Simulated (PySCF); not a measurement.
MP2, SCS-MP2 and SOS-MP2 from spin components

System: HF2, charge -1, singlet, geometry from GFN2-xTB. Level: MP2/pcseg-1 (PySCF). Sums are taken with unrounded values, so a last digit can differ.

PySCF was given this input:
```python
from pyscf import gto, scf, mp

mol = gto.M(
    atom='''
F    -0.00000000   -0.00000000   -1.14069843
H     0.00000000    0.00000000    0.00000000
F     0.00000000    0.00000000    1.14069843
''',
    basis='pcseg-1',
    charge=-1,
    verbose=4,
)

mf = scf.RHF(mol)
mf.kernel()

pt = mp.MP2(mf, frozen=2)
pt.kernel()
print('E(MP2) = %.10f' % pt.e_tot)
```

It gave an SCF energy of -199.429159 Eh, a same-spin correlation energy of -0.112912 Eh and an opposite-spin one of -0.290524 Eh.

Task: Work out the MP2, SCS-MP2 (6/5 and 1/3) and SOS-MP2 (1.3 and 0) correlation and total energies.

Result: MP2: -0.290524 + (-0.112912) = -0.403436 Eh, total -199.832595 Eh, as the program printed. SCS-MP2: 1.2 × (-0.290524) + (-0.112912)/3 = -0.386266 Eh, total -199.815425 Eh. SOS-MP2: 1.3 × (-0.290524) = -0.377681 Eh, total -199.806840 Eh. Opposite spins carry 72 % of the MP2 correlation; same-spin pairs are already kept apart by exchange.
